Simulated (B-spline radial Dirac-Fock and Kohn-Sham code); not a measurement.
**X-ray form factors of protactinium in several charge states**

Model: relativistic Hartree-Fock (Dirac-Fock) wave functions, averaged over the configuration. Program: an atomic code on a B-spline grid.

Configurations: Pa⁶³⁺ [Ar] 3d10; Pa⁶⁶⁺ [Ar] 3d7; Pa⁶⁸⁺ [Ar] 3d5; Pa⁶⁹⁺ [Ar] 3d4; Pa⁷¹⁺ [Ar] 3d2; Pa⁷²⁺ [Ar] 3d1. The first column is f₀ of Pa⁶³⁺, the others are differences from it.

```
s (Å⁻¹)   Pa⁶³⁺  Δ Pa⁶⁶⁺  Δ Pa⁶⁸⁺  Δ Pa⁶⁹⁺  Δ Pa⁷¹⁺  Δ Pa⁷²⁺
      0  28.000   -3.000   -5.000   -6.000   -8.000   -9.000
    0.1  27.967   -2.994   -4.991   -5.989   -7.986   -8.985
    0.2  27.869   -2.978   -4.964   -5.958   -7.945   -8.938
    0.3  27.706   -2.951   -4.920   -5.905   -7.876   -8.862
    0.4  27.481   -2.913   -4.858   -5.832   -7.781   -8.756
    0.5  27.194   -2.865   -4.780   -5.739   -7.660   -8.622
    0.7  26.450   -2.741   -4.579   -5.500   -7.348   -8.275
    0.9  25.501   -2.585   -4.323   -5.197   -6.952   -7.833
    1.1  24.378   -2.402   -4.024   -4.841   -6.486   -7.315
    1.4  22.452   -2.093   -3.518   -4.239   -5.697   -6.434
```

Values without a named source are computed, but for edge energies of neutral atoms, which are taken from tables.
